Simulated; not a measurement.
All-electron atom: Es+ in [Rn] 5f11 7s1.

All-electron calculation, Dirac Kohn-Sham, PBE, spin-unpolarised, spherical densities, point nucleus; open shells fill j = l - 1/2 first. Program: a radial shooting solver on a logarithmic mesh with Libxc functionals.

Energy parts (eV):
total: -925374.64
kinetic: 1191026.91
electron-nucleus: -2442154.88
Hartree: 340733.30
exchange-correlation: -14979.97

Orbitals (lengths in bohr, moments of r in powers of bohr):
orbital	occ.	eigenvalue (eV)	<r^2>
1s1/2	2	-138978.3	0.0002104
2s1/2	2	-26709.06	0.003063
2p1/2	2	-25798.21	0.002076
2p3/2	4	-20240.47	0.003234
3s1/2	2	-6899.034	0.01990
3p1/2	2	-6488.017	0.01775
3p3/2	4	-5182.646	0.02380
3d3/2	4	-4557.389	0.01768
3d5/2	6	-4305.128	0.01926
4s1/2	2	-1834.109	0.09092
4p1/2	2	-1645.570	0.08994
4p3/2	4	-1292.836	0.1158
4d3/2	4	-1001.002	0.1130
4d5/2	6	-938.1552	0.1209
4f5/2	6	-553.6326	0.1101
4f7/2	8	-536.2919	0.1137
5s1/2	2	-423.7365	0.3738
5p1/2	2	-346.7978	0.3997
5p3/2	4	-256.3730	0.5156
5d3/2	4	-145.2741	0.6273
5d5/2	6	-131.9008	0.6755
6s1/2	2	-64.4666	1.832
6p1/2	2	-41.8905	2.309
6p3/2	4	-28.1417	3.320
5f5/2	6	-11.9473	1.612
5f7/2	5	-10.1699	1.770
7s1/2	1	-9.4659	14.10
6d3/2	0	-6.7184	10.20
6d5/2	0	-6.1205	11.77
7p1/2	0	-5.9690	22.28
7p3/2	0	-4.8929	30.00

The highest occupied level is 7s1/2 at -9.466 eV. Summed over all electrons, <r^2> = 68.30 bohr^2, which gives a Langevin (diamagnetic) susceptibility term of -54.1 x 10^-6 cm^3/mol. For comparison, the ionisation energy in NIST's Atomic Spectra Database is 12.2 eV (semi-empirical). In exact Kohn-Sham theory the highest level is minus the ionisation energy, but local and semilocal functionals leave it too shallow, through self-interaction and a potential that decays too fast; potentials with the right tail come closer. The density falls to 0.001 e/bohr^3 at r = 4.39 bohr.

Beside tabulated values, note that spin-unpolarised runs miss the spin-polarisation part of the exchange energy of open shells.

Timing: the calculation behind this took 0.32 s on one thread (processor not recorded).
